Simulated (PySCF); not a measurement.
## Ho(CH3)3: one run

Ho(CH3)3 (singlet in the valence; each metal's 4f electrons, 10 of them, lie in its core potential, out of spins and levels). PySCF 2.14.0, RKS B3LYP, Ho lcecp-1-SVP with ECP56, C def2-SVP, H def2-SVP; non-relativistic Hamiltonian with scalar-relativistic core potentials where named; density fitting; no spin-orbit coupling. Purpose: all atoms moved at random, sigma 0.1 A.

```python
mol = gto.M(atom='''
Ho     0.21955     0.16512     0.67587
C      2.34704    -0.08353     0.01710
H      2.38581     0.75773    -0.87226
H      3.04198     0.38910     0.57343
H      2.34057    -0.97728    -0.43987
C     -1.25374     1.91143     0.03160
H     -1.74826     1.75743    -0.94803
H     -1.86740     2.37601     0.74426
H     -0.30660     2.67776    -0.49334
C     -1.20007    -1.96273     0.11978
H     -0.41819    -2.41936    -0.88746
H     -1.20937    -2.80439     0.57631
H     -2.33131    -1.78730    -0.30999''',
    basis={'Ho': 'lcecp-1-SVP', 'C': 'def2-SVP', 'H': 'def2-SVP'},
    ecp={'Ho': 'lcecp-1-SVP'},
    charge=0, spin=0)
mf = dft.RKS(mol, xc='B3LYP')
mf.grids.atom_grid = (50, 194)  # f atoms: unpruned, at least (60, 302)
mf = mf.density_fit()  # fitting sets: Ho AutoAux, C def2-universal-JKFIT, H def2-universal-JKFIT
mf.conv_tol = 1e-08; mf.max_cycle = 55
mf.kernel(dm0)  # dm0: converged density of the relaxed state
mf.nuc_grad_method().kernel()
```

Run from Python with OMP_NUM_THREADS=2; the lines above give its settings. Where DIIS fails, smearing, a level shift and second-order steps follow.
It took 6.6 s on 2 threads of Arm Neoverse V1 (shared host), from an already converged density.

Problem. Where do the frontier levels lie, over both spins?

Solution. HOMO -5.76 eV, LUMO -2.23 eV. The 4f levels lie in the core potential and are missing.

Problem. What are the Mulliken charges and spins?

Solution. 
| atom | charge (e) | spin (e) |
| --- | --- | --- |
| Ho1 | 0.970 | 0.000 |
| C2 | -0.395 | 0.000 |
| H3 | 0.039 | 0.000 |
| H4 | 0.034 | 0.000 |
| H5 | 0.062 | 0.000 |
| C6 | -0.443 | 0.000 |
| H7 | 0.053 | 0.000 |
| H8 | 0.044 | 0.000 |
| H9 | 0.013 | 0.000 |
| C10 | -0.385 | 0.000 |
| H11 | -0.012 | 0.000 |
| H12 | -0.017 | 0.000 |
| H13 | 0.038 | 0.000 |
The spin of the 4f electrons in the core isn't counted.

Problem. What forces act on the atoms (eV/Å)?

Solution. 
```
Ho  -3.17 -1.54  0.62
C   -2.73  5.29 -2.95
H   -0.37 -1.77  1.18
H    3.50  0.49  2.53
H    1.17 -3.95 -1.53
C    4.51  0.48 -3.56
H   -0.52 -0.25  0.39
H   -1.07  1.42  1.10
H   -2.42 -1.28  1.91
C    0.92  6.15 -6.68
H   -2.28  1.52  2.14
H   -0.24 -6.29  4.15
H    2.70 -0.26  0.69
```
Forces carry noise of the integration grid, about 0.01 to 0.03 eV/Å.

Problem. How does its energy compare with the relaxed singlet of charge +0 in vacuum?

Solution. It lies 3.441 eV higher.

An lcecp potential fixes the number of 4f electrons, so in runs with it no electron can move into or out of that shell.
